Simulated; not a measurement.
Consider the redistribution: `[OH][Ga]([F])[Br]` + `C[CH2][Al]([OH])[Cl]` → `[OH][Ga]([OH])[F]` + `C[CH2][Al]([Cl])[Br]`.

Calculated with an electronic-structure code (gas phase, PBE0-D4/def2-TZVP geometries, no zero-point term in ΔE). CCSD(T)/CBS adds triple-zeta CCSD(T) − MP2 to the extrapolated MP2 energy (def2 sets, frozen cores). Functionals use def2-TZVPP. HSE06 is defined as in plane-wave codes. For Br, Ga outer-core shells are correlated without core-valence functions, which leaves a few kJ/mol of doubt a bond. Scalar relativity is left out up to krypton. One conformer a species, not always the lowest.

| level | ΔE (kJ/mol) |
| --- | --- |
| ωB97M-V | 45.5 |
| PBE-QIDH | 42.3 |
| r2SCAN0 | 46.4 |
| HSE06 | 44.2 |
| LC-ωPBE | 42.8 |
| MP2/def2-SVP | 36.5 |
| CCSD(T)/def2-SVP | 38.1 |
| SCS-MP2/def2-TZVPP | 40.7 |

**Question.** What does CCSD(T)/CBS give? (An estimate is asked.)

**Answer.** The program gave: +40.3 kJ/mol. The listed levels differ from it by 5.2, 2.0, 6.1, 3.9, 2.5, -3.8, -2.2, 0.4 kJ/mol.

Largest T1 diagnostic among the species: 0.014.

In def2-TZVPP, CCSD(T) changes the Hartree–Fock value by −7.2 kJ/mol (the triples alone add −1.1 kJ/mol) and MP2 changes it by −9.5 kJ/mol. Leaving LDA and LC-ωPBE aside and taking each functional with its dispersion term where it has one, the values, not all of them listed here, spread over 6.8 kJ/mol, from PBE-QIDH to BHLYP-D4.

CCSD(T)/CBS has its own doubt, a few kJ/mol and more with outer-core shells, so smaller differences from it don't rank the levels.

Wall times of runs on species here (5 to 11 atoms): PBE0-D4/def2-TZVPP single point (4 runs), 3 to 8 s each; CCSD(T)/def2-SVP single point (4 runs), 4.3 to 15 s each; PBE0-D4/def2-TZVP relaxation (4 runs), 52 s to 2.6 min each; PBE0-D4/def2-TZVP vibrational analysis (4 runs), 1.8 to 5.9 min each. They ran on 2 to 4 threads of Arm Neoverse N1 or Arm Neoverse V2 (where recorded). Some hosts were shared, so the times are rough. The program was a development build.
